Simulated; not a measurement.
Reactions of BH$_{5}$OSSi (`[SiH3]OBS`).

Isolated molecules relaxed with PBE0-D4/def2-TZVP; ΔE leaves out vibrations. CCSD(T)/CBS is the MP2 limit (def2-TZVPP, def2-QZVPP) plus CCSD(T) − MP2 in def2-TZVPP, frozen cores. This one scheme is used for every species. DFT in def2-TZVPP. B3LYP here is the variant with VWN-RPA as its local correlation; programs differ in this. def2 core potentials past Kr. For Br, In, Se outer-core shells are correlated without core-valence functions, which leaves a few kJ/mol of doubt a bond. Scalar relativity is left out up to krypton. Each species was taken in one conformer, which may not be the lowest.

```csv
reaction,CCSD(T)/CBS(def2) (kcal/mol)
`[SiH3]OBS` + `OCF` → `FCOBO[SiH3]` + H₂S,-14.4
`[SiH3]OBS` + `[OH][In]([F])[F]` → `[F][In]([F])[O][SiH3]` + `OBS`,-3.2
`[SiH3]OBS` + `C#COC` → `COC#C[SiH3]` + `OBS`,9.0
`[SiH3]OBS` + `[OH][In]([SH])[Br]` → `[SiH3][O][In]([SH])[Br]` + `OBS`,-4.4
`[SiH3]OBS` + `OC(O)=[Se]` → `OC(=[Se])O[SiH3]` + `OBS`,?
`[SiH3]OBS` + `N[SiH](O)F` → `O[SiH](F)NBS` + `O[SiH3]`,?
`[SiH3]OBS` + `O[SiH2]F` → `F[SiH2]OBS` + `O[SiH3]`,0.8
```

Task: Fill in the missing values. (An estimate is asked.)

Result: Computed: `[SiH3]OBS` + `OC(O)=[Se]` → `OC(=[Se])O[SiH3]` + `OBS`: -0.3 kcal/mol; `[SiH3]OBS` + `N[SiH](O)F` → `O[SiH](F)NBS` + `O[SiH3]`: +2.8 kcal/mol.

Largest T1 diagnostic: 0.018, for `[OH][In]([F])[F]`.

Wall times of runs on species here (3 to 12 atoms): PBE0-D4/def2-TZVPP single point (18 runs), 0.25 to 8.5 s each; PBE0-D4/def2-TZVP vibrational analysis (13 runs), 2.9 s to 3 min each. They ran on 2 to 4 threads of various AMD EPYC and Arm Neoverse processors (where recorded). Some hosts were shared with other jobs. The program was a development build.
